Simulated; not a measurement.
Minus the highest occupied eigenvalue as an estimate of the ionisation energy, Np60+ to Np79+. The LB94 potential has the -1/r tail that LDA and GGA lack but no energy functional. All-electron calculation, non-relativistic Kohn-Sham, LB94 model potential, spin-polarised, spherical densities, point nucleus; open shells are filled with parallel spins first (spin-orbit coupling, left out, can overturn this in heavy ions); relativity is left out, which matters for an element this heavy. Program: a radial shooting solver on a logarithmic mesh with Libxc functionals.

| species | configuration | HOMO | -e(HOMO) (eV) | <r> (bohr) | IE, NIST (eV) | kind |
|---|---|---|---|---|---|---|
| Np60+ | [Ar] 3d10 4s2 4p3 | 4p up | 3872.1 | 0.312 | 3947 | theory |
| Np61+ | [Ar] 3d10 4s2 4p2 | 4p up | 3946.9 | 0.310 | 4353 | theory |
| Np62+ | [Ar] 3d10 4s2 4p1 | 4p up | 4022.2 | 0.309 | 4441 | theory |
| Np63+ | [Ar] 3d10 4s2 | 4s | 4213.7 | 0.313 | 4658 | theory |
| Np64+ | [Ar] 3d10 4s1 | 4s up | 4290.5 | 0.312 | 4744 | theory |
| Np65+ | [Ar] 3d10 | 3d | 7604.3 | 0.135 | 7610 | theory |
| Np66+ | [Ar] 3d9 | 3d down | 7773.1 | 0.134 | 7770 | theory |
| Np67+ | [Ar] 3d8 | 3d down | 7943.0 | 0.133 | 7950 | theory |
| Np68+ | [Ar] 3d7 | 3d down | 8113.8 | 0.132 | 8130 | theory |
| Np69+ | [Ar] 3d6 | 3d down | 8285.3 | 0.132 | 8310 | theory |
| Np70+ | [Ar] 3d5 | 3d up | 8495.0 | 0.131 | 8480 | theory |
| Np71+ | [Ar] 3d4 | 3d up | 8671.4 | 0.130 | 8890 | theory |
| Np72+ | [Ar] 3d3 | 3d up | 8848.9 | 0.129 | 9070 | theory |
| Np73+ | [Ar] 3d2 | 3d up | 9027.3 | 0.129 | 9270 | theory |
| Np74+ | [Ar] 3d1 | 3d up | 9206.4 | 0.128 | 9450 | theory |
| Np75+ | [Ar] | 3p | 9695.8 | 0.149 | 9970 | theory |
| Np76+ | [Ne] 3s2 3p5 | 3p down | 9850.0 | 0.148 | 10130 | theory |
| Np77+ | [Ne] 3s2 3p4 | 3p down | 10004.3 | 0.148 | 10300 | theory |
| Np78+ | [Ne] 3s2 3p3 | 3p up | 10184.5 | 0.147 | 10470 | theory |
| Np79+ | [Ne] 3s2 3p2 | 3p up | 10341.3 | 0.147 | 11730 | theory |

Reference values: NIST Atomic Spectra Database (exp. = measured, semi-emp. = semi-empirical, theory = theoretical value adopted there). Relativity is left out here, which matters for elements this heavy. Open shells are spherical and high-spin; term and fine-structure splittings are not resolved. For the highly charged ions the gap to NIST does not measure LB94 alone. Relativity, which these runs lack, binds the s electron of Np64+ more strongly by about 270 eV (Dirac minus Schroedinger energy of a one-electron ion with the same level; inner penetration adds to it), while NIST minus -e(HOMO) is 453.49 eV. Steps in the NIST column where removal passes from j = l + 1/2 to j = l - 1/2 have no counterpart in these runs.

Run times: 20 timed runs behind this took 0.16 to 0.27 s of wall time each (median 0.2 s), on one thread (processor not recorded).
